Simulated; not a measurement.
Input:
A basis named .json is the Basis Set Exchange file of that set.

Input:
```yaml
crystal:
  periodic: [false, false, false]
  atoms:
    - {symbol: C, position_ang: [-2.21653888, -0.07656247, -0.05631835]}
    - {symbol: C, position_ang: [-0.73395441, -0.15614238, 0.10388420]}
    - {symbol: C, position_ang: [-0.00797173, -0.97803240, 0.91582098]}
    - {symbol: C, position_ang: [1.41478801, -0.79456615, 0.82612956]}
    - {symbol: C, position_ang: [1.68639938, 0.17654419, -0.06797626]}
    - {symbol: S, position_ang: [0.33071720, 0.88891058, -0.81368150]}
    - {symbol: H, position_ang: [-2.60284328, 0.91101247, 0.20531910]}
    - {symbol: H, position_ang: [-2.69087305, -0.80689452, 0.60050035]}
    - {symbol: H, position_ang: [-2.52857337, -0.29345511, -1.08032108]}
    - {symbol: H, position_ang: [-0.46832377, -1.70586370, 1.57110457]}
    - {symbol: H, position_ang: [2.14280402, -1.35481308, 1.39306031]}
basis:
  gaussian:
    orbitals: cc-pV_T+d_Z.json
hamiltonian:
  xc: pbe
magnetization: {spin_polarized: true, initial_magnetization: 1}
correlation: {method: rpa, electrons: outside_noble_gas}
```

**Question.** Which total energy does the run end on?

**Answer.** -591.25850 Eh (RPA@PBE/cc-pV(T+d)Z). The basis has 259 functions.

It need not be the lowest isomer of its formula.
